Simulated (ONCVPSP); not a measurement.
## What one change does to a pseudopotential (Bk, ONCV)

ONCVPSP 4.0.1 input, shortened (lines: element, Z, core and valence counts, functional; n l f; lmax; l rc ep ncon nbas qcut; lloc lpopt rc5 dvloc0; l nproj debl; icmod fcfact rcfact), Wu-Cohen, scalar-relativistic:

```
  Bk 97.00   13    3  -118130      upf
    1    0    2.00
    2    0    2.00
    2    1    6.00
    3    0    2.00
    3    1    6.00
    3    2   10.00
    4    0    2.00
    4    1    6.00
    4    2   10.00
    4    3   14.00
    5    0    2.00
    5    1    6.00
    5    2   10.00
    5    3    9.00
    6    0    2.00
    6    1    6.00
    3
    0    1.40    0.00    5    8    3.80
    1    2.10    0.00    4    7    6.50
    2    1.75    0.07    4    7    4.90
    3    1.15    0.00    4    7    9.80
    4    5    1.15   -1.00
    0    3    3.00
    1    3    2.90
    2    2    0.60
    3    2    1.80
    1    0.70    0.00
```

In the d channel the program set the typed energies aside and used 0.050, 0.650 Ha.

All-electron outer shells of the reference configuration (Wu-Cohen, scalar-relativistic, ld1.x):

```
shell  level (eV)  outermost node (bohr)  outermost maximum (bohr)
   6p      -37.88                   0.80                      1.47
   5f      -17.62                   0.39                      0.89
```

Change: local potential polynomial inside 0.90 bohr (lpopt 2, dvloc0 1 Ha).

Cutoffs: the cutoffs (Ha) at which the residual kinetic energy of the hardest occupied pseudo-wave falls to 1 and 0.1 mHa per electron; they do not see the model core or the augmentation charge, which bear on the density cutoff. Errors are all-electron minus pseudo energies relative to the spin-unpolarised reference configuration.

**Question.** Predict the effect on cutoff, ghosts and configuration errors.

**Answer.** The potential gets neither clearly harder nor softer (136 Ha and 159 Ha → 136 Ha and 159 Ha); both files keep a bound ghost (s); the lowest positive-energy flag moves from s at 10.5 eV to d at 70.5 eV; the errors of the 4 common tests hardly move.

| quantity | base | changed |
| --- | --- | --- |
| cutoff, loose | 136 Ha | 136 Ha |
| cutoff, tight | 159 Ha | 159 Ha |
| bound ghosts | s | s |
| GHOST(+) flags under 300 eV | s at 10.5 eV, d at 61.8 eV, p at 98.0 eV | d at 70.5 eV, s at 84.3 eV, p at 151.7 eV |
| error for 5f9 6s2 6p6 7s2, meV [ΔE -18.57 eV] | +14 | +13 |
| error for 5f9 6s2 6p6 7s1, meV [ΔE -12.05 eV] | +8.6 | +8.5 |
| error for 5f8 6s2 6p6, meV [ΔE 24.62 eV] | +21 | +21 |
| error for 5f9 6s2 6p6 6d1, meV [ΔE -9.35 eV] | +1.4 | +1.2 |
| s: phases at 1.42 bohr within 0.05 rad from the reference energy up to (Ha; the scan ends near 5) | to the end of the scan | to the end of the scan |
| p: phases at 2.13 bohr within 0.05 rad from the reference energy up to (Ha; the scan ends near 5) | to the end of the scan | to the end of the scan |
| d: phases at 1.77 bohr within 0.05 rad from the reference energy up to (Ha; the scan ends near 5) | 2.2 | 2.4 |
| f: phases at 1.17 bohr within 0.05 rad from the reference energy up to (Ha; the scan ends near 5) | to the end of the scan | to the end of the scan |
| rms error of d²Exc/dni dnj with the model core, mHa | 0.74 | 0.74 |

 A true bound ghost makes a file unfit for plane-wave use even where its test errors are small: the radial tests pick states by their node count and pass the ghost by.

Timing: of two timed runs behind this, the shorter needed 13 s of wall time and the longer 15 s, on one thread (processor not recorded).
